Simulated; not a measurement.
C2H4BO, SMILES `C=C[B-]O` (lower singlet) (charge -1, multiplicity 1). This singlet lies 1.03 eV below the relaxed triplet at the level frozen-core SC-NEVPT2@CASSCF(2e,2o)/aug-cc-pVTZ.

Cartesian coordinates (Å):
```xyz
8

C     -1.0674     0.6303     0.0007
C     -0.3313    -0.4593    -0.3297
B      1.1493    -0.4980    -0.7717
O      2.1286    -0.3139     0.1885
H     -2.1350     0.5846     0.1978
H     -0.6348     1.6270    -0.0090
H     -0.8598    -1.4164    -0.3612
H      1.7505    -0.1542     1.0846
```
Charge -1, spin multiplicity 1.

The restricted HF start is unstable towards unrestricted orbitals.

Task: Give the natural occupations of the active orbitals, the CASSCF energy and the corrected energy for the program with frozen-core SC-NEVPT2@CASSCF(2e,2o)/aug-cc-pVTZ // B3LYP-D3(BJ)/def2-TZVPD.

Result: 
The natural occupations is 1.92, 0.08 and the CASSCF energy is -177.6291 Ha. The corrected energy is -178.3008 Ha.
